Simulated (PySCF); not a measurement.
## Molecular orbitals of PAt

PBEsol at R = 2.508 Å; PySCF, scalar-relativistic core potentials, basis sets P def2-SVP, At def2-SVP with ECP60. State: ³Σ⁻ (triplet), unpaired electrons π ↑↑. Only the outer orbitals are listed, counted within each symmetry, core potentials removing the inner ones.

```csv
spin,orbital,occ.,ε (eV),on P (%),main shells (%)
α,7σ,1,-19.87,7,92 At s
α,8σ,1,-14.46,85,85 P s
α,9σ,1,-8.35,48,"51 At p, 39 P p, 8 P s"
α,4π,1,-7.39,33,"66 At p, 33 P p"
α,4π,1,-7.39,33,"66 At p, 33 P p"
α,5π,1,-5.36,66,"66 P p, 34 At p"
α,5π,1,-5.36,66,"66 P p, 34 At p"
α,10σ,0,-2.72,55,"55 P p, 41 At p"
α,11σ,0,4.68,57,"51 P s, 33 At s, 12 At d"
α,12σ,0,6.72,20,"48 At p, 21 At s, 17 P d"
β,7σ,1,-19.71,5,94 At s
β,8σ,1,-13.11,81,"80 P s, 13 At p"
β,9σ,1,-7.85,48,"51 At p, 34 P p, 14 P s"
β,4π,1,-6.89,12,"88 At p, 12 P p"
β,4π,1,-6.89,12,"88 At p, 12 P p"
β,5π,0,-3.81,86,"86 P p, 12 At p"
β,5π,0,-3.81,86,"86 P p, 12 At p"
β,10σ,0,-2.17,60,"59 P p, 36 At p"
```

Task: Which are the highest filled and the lowest empty level, where do they sit, and how wide is the gap?

Result: Highest filled α 5π at -5.36 eV (in %: 66 P p, 34 At p); lowest empty β 5π at -3.81 eV (in %: 86 P p, 12 At p); the gap at PBEsol is 1.55 eV. Both belong to one degenerate shell, split only by its one-sided filling, so this is no excitation gap.

The bond order (Mayer) is 1.39 and the ⟨S²⟩ is 2.004. The charge on P (Mulliken, basis-dependent) is 0.02, the charge on P (Löwdin, basis-dependent) is -0.02 and the dipole moment (positive dipole means P(−)At(+)) is 0.60 D.

Spin–orbit coupling is left out, which matters for elements this heavy, above all for dissociation energies. The state was picked by a PBE0 search and need not be the measured ground state.
